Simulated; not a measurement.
BClGeH5N. The species carries charge 0 and has multiplicity 1. The bonds changed during the relaxation, so this is another structure than the one it started from.

Z-matrix (Å, degrees):
```
B
Cl 1 1.961
Ge 1 2.031 2 78.1
H 1 1.193 2 110.5 3 113.4
H 1 1.195 2 110.2 3 -110.3
N 3 1.789 1 124.2 2 -92.5
H 3 1.540 1 129.2 2 67.8
H 6 1.006 3 122.7 1 148.9
H 6 1.006 3 120.9 1 -10.0
```

Task: List the harmonic frequencies (cm⁻¹, unscaled) at PBE0-D4/def2-TZVP. (Estimate.)

Result: Computed: 117, 157, 159, 352, 363, 465, 570, 584, 643, 726, 765, 818, 873, 958, 1131, 1569, 2143, 2571, 2672, 3610, 3722.

Task: Is this a minimum?

Result: Yes, all 21 modes are real.

Task: Give the ideal-gas thermochemistry at 298.15 K and 1 bar (rigid rotor, harmonic oscillator; point group C1, symmetry number 1).

Result: Zero-point energy 149.3 kJ/mol; H(298) − E = 169.2 kJ/mol; entropy 339.4 J/(mol·K), of which translation 170.3, rotation 111.7, vibration 57.4; G(298) − E = 68.0 kJ/mol.

Task: And at 400, 500, 600, 800 and 1000 K?

Result: 
```json
{"T (K)": "400", "H − E (kJ/mol)": "180.7", "S (J/mol/K)": "372.3", "G − E (kJ/mol)": "31.7"}
{"T (K)": "500", "H − E (kJ/mol)": "193.4", "S (J/mol/K)": "400.6", "G − E (kJ/mol)": "-6.9"}
{"T (K)": "600", "H − E (kJ/mol)": "207.2", "S (J/mol/K)": "425.8", "G − E (kJ/mol)": "-48.3"}
{"T (K)": "800", "H − E (kJ/mol)": "237.2", "S (J/mol/K)": "468.8", "G − E (kJ/mol)": "-137.9"}
{"T (K)": "1000", "H − E (kJ/mol)": "269.6", "S (J/mol/K)": "505.0", "G − E (kJ/mol)": "-235.4"}
```

Task: Rotational constants (cm⁻¹)?

Result: 0.2424, 0.07406, 0.06703.

Wall times of runs on this molecule (9 atoms): PBE0-D4/def2-TZVP relaxation, 28 s; PBE0-D4/def2-TZVP vibrational analysis, 1.8 min. They ran on 4 threads (processor not recorded). The program was a development build.
